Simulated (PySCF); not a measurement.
Cartesian coordinates (Å):
SMILES: [SiH3][N+][SiH3]
```xyz
9

Si    -1.7785    -0.1524    -0.0953
N      0.0000     0.0002     0.0001
Si     1.7785     0.1524     0.0953
H     -1.9719    -1.1313    -1.1842
H     -2.2158     1.2236    -0.4068
H     -2.1452    -0.6350     1.2516
H      1.9932     0.7282     1.4384
H      2.2422    -1.2403    -0.0691
H      2.0975     1.0545    -1.0299
```
Charge +1, spin multiplicity 3.

Question: Predict the highest occupied spin orbital and total energy from B3LYP-D3(BJ)/def2-TZVP in PySCF.

Answer: 
```yaml
highest_occupied_spin_orbital: -14.49 eV
total_energy: -637.0769 Ha
```
